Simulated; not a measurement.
A set of 12 reactions (ligand exchange), with CCSD(T)/CBS values in kJ/mol:

| reaction | ΔE |
| --- | --- |
| `[Cl][Al]([Cl])[GeH3]` + `BS` → `B[S][GeH3]` + `[Cl][AlH][Cl]` | -5.5 |
| `O[SiH](F)N[SiH2]F` + `C[SiH](O)O` → `C[Si@H](O)O[Si@@H](O)F` + `N[SiH2]F` | -66.4 |
| `[SiH3][O][GeH3]` + `BO` → `B[O][GeH3]` + `O[SiH3]` | 13.8 |
| `[CH3][Ge][NH2]` + `O[SiH3]` → `[CH3][Ge][O][SiH3]` + NH₃ | -24.4 |
| `O[SiH2]S` + `C[SiH](N)O` → `C[SiH](O)N[SiH2]O` + H₂S | -11.9 |
| `C#[C][AlH][F]` + CH₃SH → `C[S][AlH][F]` + `C#C` | -46.2 |
| `B[C](=C)[SnH3]` + `NCF` → `FC[NH][SnH3]` + `BC=C` | -10.7 |
| `[OH][InH][Cl]` + HI → `[Cl][InH][I]` + H₂O | -115.4 |
| `CN(C)BN` + H₂S → `NBS` + `CNC` | 33.7 |
| `C[NH][SnH3]` + `CCN` → `CC[NH][SnH3]` + CH₃NH₂ | -3.0 |
| `B[SiH2]CF` + NH₃ → `N[SiH2]CF` + BH₃ | -65.8 |
| `C#[C][SnH2][Cl]` + H₂Se → `[Cl][SnH2][SeH]` + `C#C` | -66.8 |

Calculated with an electronic-structure code (gas phase, PBE0-D4/def2-TZVP geometries, no zero-point term in ΔE). CCSD(T)/CBS is the MP2 limit (def2-TZVPP, def2-QZVPP) plus CCSD(T) − MP2 in def2-TZVPP, frozen cores. This one scheme is used for every species. DFT in def2-TZVPP. B3LYP here is the variant with VWN-RPA as its local correlation; programs differ in this. def2 core potentials past Kr. For Ge, I, In, Se, Sn outer-core shells are correlated without core-valence functions, which leaves a few kJ/mol of doubt a bond. Scalar relativity is left out up to krypton. Each species was taken in one conformer, which may not be the lowest.

Problem. Give the mean, mean absolute and largest difference (level minus CCSD(T)/CBS, kJ/mol) for: PBE-D4, r2SCAN-D4, PBE0-D4, B3LYP-D4, B2PLYP, PBE, r2SCAN, B3LYP, SCS-MP2/def2-TZVPP, CCSD/def2-TZVPP, MP2/def2-QZVPP, SCS-MP2/def2-QZVPP, HF/CBS(def2), MP2/CBS(def2). (An estimate is asked.)

Solution. Computed: 
```json
{"level": "PBE-D4", "mean": "3.3", "mean absolute": "5.7", "largest": "17.4"}
{"level": "r2SCAN-D4", "mean": "0.7", "mean absolute": "2.6", "largest": "7.0"}
{"level": "PBE0-D4", "mean": "1.4", "mean absolute": "3.6", "largest": "10.5"}
{"level": "B3LYP-D4", "mean": "-0.3", "mean absolute": "2.1", "largest": "6.2"}
{"level": "B2PLYP", "mean": "0.5", "mean absolute": "2.7", "largest": "8.5"}
{"level": "PBE", "mean": "4.2", "mean absolute": "6.9", "largest": "18.4"}
{"level": "r2SCAN", "mean": "1.0", "mean absolute": "3.0", "largest": "7.3"}
{"level": "B3LYP", "mean": "1.2", "mean absolute": "3.3", "largest": "9.6"}
{"level": "SCS-MP2/def2-TZVPP", "mean": "0.2", "mean absolute": "4.2", "largest": "12.5"}
{"level": "CCSD/def2-TZVPP", "mean": "1.6", "mean absolute": "2.8", "largest": "12.0"}
{"level": "MP2/def2-QZVPP", "mean": "-1.3", "mean absolute": "2.2", "largest": "-9.3"}
{"level": "SCS-MP2/def2-QZVPP", "mean": "-0.9", "mean absolute": "2.9", "largest": "-10.4"}
{"level": "HF/CBS(def2)", "mean": "-3.9", "mean absolute": "6.9", "largest": "-17.4"}
{"level": "MP2/CBS(def2)", "mean": "-2.0", "mean absolute": "3.0", "largest": "-9.2"}
```

The largest T1 diagnostic in the set is 0.015, for `[OH][InH][Cl]` (customary mark 0.02).

CCSD(T)/CBS is a level of theory with its own doubt, and the functionals carry their triple-zeta basis error, so these figures describe this set and don't rank the functionals.

Wall-clock times of runs on species here (2 to 15 atoms): PBE-D4/def2-TZVPP single point (44 runs), 0.2 to 8.5 s each on 2 to 4 threads, plus one NVIDIA H100 GPU for 3 of the runs; B3LYP-D4/def2-TZVPP single point (44 runs), 0.25 to 12 s each on 2 to 4 threads, plus one NVIDIA H100 GPU for 3 of the runs; r2SCAN-D4/def2-TZVPP single point (44 runs), 0.45 to 10 s each on 2 to 4 threads, plus one NVIDIA H100 GPU for 3 of the runs; MP2/def2-QZVPP single point (30 runs), 3.3 to 33 s each on 2 to 4 threads, plus one NVIDIA H100 GPU for 4 of the runs; PBE0-D4/def2-TZVP relaxation (44 runs), 0.6 s to 1.8 min each on 2 to 4 threads, plus one NVIDIA H100 GPU for 3 of the runs; PBE0-D4/def2-TZVP vibrational analysis (38 runs), 0.8 s to 7.9 min each on 2 to 4 threads. They ran on various AMD EPYC, Arm Neoverse and Intel Xeon processors (where recorded). Some hosts and some GPUs were shared, so the times are rough. The program was a development build.
